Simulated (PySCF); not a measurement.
A series of related molecules.

All values: wB97X-D/def2-SVPD (PySCF) at PBE0-D3(BJ)/def2-SVP geometries, gas phase, one conformer each. Core orbitals are frozen in the response; Δα² is half the sum of the squared differences of the principal polarisabilities.

Problem. Rank by HOMO–LUMO gap, lowest first.
A. `CN(C)BC(C)(C)C`
B. `CN(C)BC[SiH3]`
C. `CC(C)OBN(C)C`
D. `N(B)(C)C`

Solution. C (10.52 eV), B (10.87 eV), A (11.11 eV), D (11.40 eV).

Problem. Rank by polarisability anisotropy Δα, highest first.
A. `BN(C)C`
B. `CN(C)BC(C)(C)C`
C. `[CH3:1][N:2]([CH3:3])[BH:4][CH2:5][SiH3:6]` with N2–B4–C5–Si6 -88°
D. `[CH3:1][CH:2]([CH3:3])[O:4][BH:5][N:6]([CH3:7])[CH3:8]` with C1–C2–O4–B5 -96°, C2–O4–B5–N6 176°

Solution. D (4.18 Å³), C (3.89 Å³), B (3.64 Å³), A (2.44 Å³).

Problem. Rank by HOMO energy, highest first.
A. `N(C)(BC[SiH3])C`
B. `CC(C)OBN(C)C`
C. `CN(B)C`

Solution. B (-8.43 eV), A (-9.01 eV), C (-9.30 eV).

All values together:

```json
{"SMILES": "BN(C)C", "change": "parent", "formula": "C2H8BN", "μ (D)": "1.93", "HOMO (eV)": "-9.30", "LUMO (eV)": "2.10", "α (Å³)": "7.52", "Δα (Å³)": "2.44", "electrons": "32", "α per electron (Å³)": "0.235", "ΔSCF removal energy (eV)": "9.57"}
{"SMILES": "CC(C)OBN(C)C", "change": "H on B replaced by OiPr", "formula": "C5H14BNO", "μ (D)": "0.14", "HOMO (eV)": "-8.43", "LUMO (eV)": "2.08", "α (Å³)": "13.49", "Δα (Å³)": "4.18", "electrons": "64", "α per electron (Å³)": "0.211", "ΔSCF removal energy (eV)": "8.53"}
{"SMILES": "CN(C)BC[SiH3]", "change": "H on B replaced by CH2SiH3", "formula": "C3H12BNSi", "μ (D)": "1.79", "HOMO (eV)": "-9.01", "LUMO (eV)": "1.86", "α (Å³)": "13.27", "Δα (Å³)": "3.89", "electrons": "56", "α per electron (Å³)": "0.237", "ΔSCF removal energy (eV)": "9.08"}
{"SMILES": "CN(C)BC(C)(C)C", "change": "H on B replaced by tBu", "formula": "C6H16BN", "μ (D)": "1.71", "HOMO (eV)": "-9.10", "LUMO (eV)": "2.01", "α (Å³)": "14.56", "Δα (Å³)": "3.64", "electrons": "64", "α per electron (Å³)": "0.228", "ΔSCF removal energy (eV)": "9.15"}
```

Conformers: `[CH3:1][CH:2]([CH3:3])[O:4][BH:5][N:6]([CH3:7])[CH3:8]` with C1–C2–O4–B5 -96°, C2–O4–B5–N6 176°; `[CH3:1][N:2]([CH3:3])[BH:4][CH2:5][SiH3:6]` with N2–B4–C5–Si6 -88°.

Problem. Give the shifts from the parent, `BN(C)C`.

Solution. 
```json
{"SMILES": "CC(C)OBN(C)C", "change in μ (D)": "-1.79", "change in HOMO (eV)": "+0.87", "change in LUMO (eV)": "-0.02", "change in mean α (Å³)": "+5.97", "change in ionisation energy (eV)": "-1.04"}
{"SMILES": "CN(C)BC[SiH3]", "change in μ (D)": "-0.14", "change in HOMO (eV)": "+0.29", "change in LUMO (eV)": "-0.24", "change in mean α (Å³)": "+5.75", "change in ionisation energy (eV)": "-0.49"}
{"SMILES": "CN(C)BC(C)(C)C", "change in μ (D)": "-0.22", "change in HOMO (eV)": "+0.20", "change in LUMO (eV)": "-0.09", "change in mean α (Å³)": "+7.04", "change in ionisation energy (eV)": "-0.42"}
```

Time and hardware: 4 timed runs behind this (TDDFT wB97X-D/def2-SVPD; inputs of 12 to 24 atoms) needed 36 s to 4.6 min of wall time each, on one thread of various Arm Neoverse and Intel Xeon processors. The hosts were shared, so the times are rough.
